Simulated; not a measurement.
A set of 12 reactions (ligand exchange), with CCSD(T)/CBS values in kJ/mol:

```csv
reaction,ΔE
`FB([SiH3])C[SiH3]` + H–F → `FB(F)C[SiH3]` + SiH₄,-178.5
`[NH2][GaH][SiH2][SiH3]` + H₂Se → `[NH2][GaH][SeH]` + `[SiH3][SiH3]`,-79.4
`[OH][SbH2]` + `C=N` → `C=[N][SbH2]` + H₂O,10.4
`CC(F)[TeH]` + PH₃ → `P[TeH]` + `CCF`,-75.2
`OB1CC1Br` + NH₃ → `NB1CC1Br` + H₂O,-7.5
`B[Si](F)(F)[SiH3]` + `CCN` → `CCN[SiH3]` + `B[SiH](F)F`,-54.6
`C[SiH2][Zn][NH2]` + CH₃OH → `C[O][Zn][NH2]` + `C[SiH3]`,-7.6
`[NH2][Al]([OH])[SiH3]` + `SC1CO1` → `[SiH3]SC1CO1` + `[NH2][AlH][OH]`,-50.6
`[CH3][Al]([SiH3])[CH2]O` + HI → `[CH3][Al]([I])[CH2]O` + SiH₄,-159.7
`F[CH2][AlH][O][SiH3]` + `O[SiH3]` → `[SiH3][O][AlH][O][SiH3]` + `CF`,-191.7
`C[SiH2][Al]([F])[SiH3]` + `OC1[SiH2]S1` → `[SiH3]OC1[SiH2]S1` + `C[SiH2][AlH][F]`,-72.2
`[NH2][Cd][O][SiH3]` + `C=C(N)S` → `C=C(N)S[SiH3]` + `[NH2][Cd][OH]`,46.3
```

Calculated with an electronic-structure code (gas phase, PBE0-D4/def2-TZVP geometries, no zero-point term in ΔE). CBS: MP2 limit from def2 TZ/QZ plus the TZ coupled-cluster correction, frozen cores. This one scheme is used for every species. DFT in def2-TZVPP. Elements past krypton have def2 core potentials. For Br, Cd, Ga, I, Sb, Se, Te outer-core shells are correlated without core-valence functions, which leaves a few kJ/mol of doubt a bond. Scalar relativity is left out up to krypton. Each species was taken in one conformer, which may not be the lowest.

Task: Give the mean, mean absolute and largest difference (level minus CCSD(T)/CBS, kJ/mol) for: r2SCAN-D4, PBE0-D4, ωB97X-V, B2PLYP, r2SCAN, PBE0, MP2/def2-TZVPP, SCS-MP2/def2-TZVPP, CCSD/def2-TZVPP, CCSD(T)/def2-TZVPP, HF/def2-QZVPP, SCS-MP2/def2-QZVPP, HF/CBS(def2), CCSD/CBS(def2). (Best estimate.)

Result: the program gave:
```
             level  mean  mean absolute  largest
         r2SCAN-D4   2.1            4.2      9.8
           PBE0-D4   5.9            8.6     18.3
           ωB97X-V   1.9            3.1      6.8
            B2PLYP  -1.4            4.0    -14.5
            r2SCAN   2.2            4.5     10.0
              PBE0   6.2            8.6     20.8
    MP2/def2-TZVPP  -5.8            6.5    -10.8
SCS-MP2/def2-TZVPP  -5.3            7.7    -12.8
   CCSD/def2-TZVPP   0.1            4.2     11.4
CCSD(T)/def2-TZVPP   0.9            3.0      6.6
     HF/def2-QZVPP  -8.9           18.4    -38.8
SCS-MP2/def2-QZVPP  -6.0            7.4    -13.3
      HF/CBS(def2)  -9.0           18.5    -38.9
    CCSD/CBS(def2)  -0.8            2.0      4.8
```

The largest T1 diagnostic in the set is 0.016, for `C[O][Zn][NH2]` (customary mark 0.02).

CCSD(T)/CBS is a level of theory with its own doubt, and the functionals carry their triple-zeta basis error, so these figures describe this set and don't rank the functionals.

Wall times of runs on species here (2 to 14 atoms): PBE0-D4/def2-TZVPP single point (46 runs), 0.15 to 10 s each on 2 to 4 threads; r2SCAN-D4/def2-TZVPP single point (46 runs), 0.45 to 14 s each on 2 to 4 threads; CCSD(T)/def2-QZVPP single point (12 runs), 0.75 to 87 s each on 2 threads, plus one NVIDIA H100 GPU for 2 of the runs; MP2/def2-QZVPP single point (31 runs), 4.3 to 50 s each on 2 to 4 threads; PBE0-D4/def2-TZVP vibrational analysis (37 runs), 0.8 s to 5 min each on 2 to 4 threads; CCSD(T)/def2-TZVPP single point (44 runs), 0.25 s to 13 min each on 2 to 4 threads, plus one NVIDIA H100 GPU for one of the runs. They ran on various AMD EPYC, Arm Neoverse and Intel Xeon processors (where recorded). Some hosts and some GPUs were shared, and the program was a development build.
